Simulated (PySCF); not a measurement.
**Distorted geometries of Lu(CN)3**

Lu(CN)3 (singlet in the valence; each metal's 4f electrons, 14 of them, lie in its core potential, out of spins and levels). PySCF 2.14.0, RKS PBE0, Lu lcecp-1-SVP with ECP60, C def2-SVP, N def2-SVP; non-relativistic Hamiltonian with scalar-relativistic core potentials where named; density fitting; no spin-orbit coupling. Relaxed geometry:

```xyz
7

Lu    0.0000    0.0000    0.0000
C     2.2911    0.0000    0.0000
N     3.4570    0.0000    0.0000
C    -1.1455    1.9841    0.0000
N    -1.7285    2.9939    0.0000
C    -1.1455   -1.9841    0.0000
N    -1.7285   -2.9939    0.0000
```

Order these distorted geometries by energy above the relaxed one, lowest first.
A.
```xyz
7

Lu    0.0341   -0.0497    0.0079
C     2.2973   -0.0468    0.0184
N     3.5136    0.0068   -0.0214
C    -1.1635    2.0020   -0.0071
N    -1.8006    2.9988    0.0433
C    -1.1522   -1.9572   -0.0129
N    -1.7287   -2.9539   -0.0283
```
B.
```xyz
7

Lu   -0.0318    0.0268    0.0464
C     2.3300   -0.0263   -0.0283
N     3.4415    0.0191    0.0453
C    -1.1332    1.8826   -0.0128
N    -1.7294    3.0607   -0.0429
C    -1.0659   -1.9811    0.0294
N    -1.8112   -2.9817   -0.0370
```
C.
```xyz
7

Lu   -0.0024    0.0040   -0.0339
C     2.2516   -0.0370    0.0257
N     3.5077    0.0047    0.0071
C    -1.1531    2.0334   -0.0390
N    -1.7113    3.0077   -0.0099
C    -1.1311   -1.9480    0.0032
N    -1.7615   -3.0648    0.0468
```

A (0.24 eV), C (1.22 eV), B (1.76 eV).

Which forces (eV/Å) act in the one that lies 1.76 eV up?


```
Lu    2.02  -1.53   0.02
C    -7.99  -0.12  -0.40
N     7.31   0.25   0.44
C    -6.24  12.00  -0.32
N     5.22 -10.33   0.27
C    -5.00  -6.46  -0.43
N     4.68   6.18   0.42
```
Forces carry noise of the integration grid, about 0.01 to 0.03 eV/Å.

An lcecp potential fixes the number of 4f electrons, so in runs with it no electron can move into or out of that shell.

Run times: 4 timed runs behind this (inputs of 7 atoms) took 8.3 to 47 s of wall time each, on 2 threads of Intel Xeon Platinum 8259CL (Skylake/Cascade Lake). The hosts were shared with other jobs, which can slow a run.
